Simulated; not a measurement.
Results of a calculation; reference values are marked as such.
Pd3.25+, configuration [Kr] 4d(up 5, down 1.75) (fractional occupations, a model configuration). Code: a radial shooting solver on a logarithmic mesh with Libxc functionals. Model: scalar-relativistic Kohn-Sham, PBE, spin-polarised, spherical densities, finite nucleus; Fermi nuclear charge, rms radius 4.5318 fm.

Unscreened Slater integrals over Kohn-Sham orbitals (cm^-1). They are taken over the spin-up orbitals.

integral,value
"F0(4d,4d)",154380
"F2(4d,4d)",78004
"F4(4d,4d)",51332
"F0(4d,4p)",170590
"F2(4d,4p)",85243
"G1(4d,4p)",107480
"G3(4d,4p)",65986
"F0(4d,4s)",175930
"G2(4d,4s)",79477
"F0(4p,4p)",193250
"F2(4p,4p)",101690
"F0(4p,4s)",201180
"G1(4p,4s)",136820
"F0(4s,4s)",210340

Derived for the open shells (J is the average intra-shell exchange parameter used in DFT+U). 4d: Racah B = F2/49 - 5 F4/441 = 1010 cm^-1, C = 35 F4/441 = 4074 cm^-1, C/B = 4.03, F4/F2 = 0.658, J = (F2 + F4)/14 = 9238 cm^-1.

Run time: the calculation behind this took 0.25 s of wall time on one thread (processor not recorded).
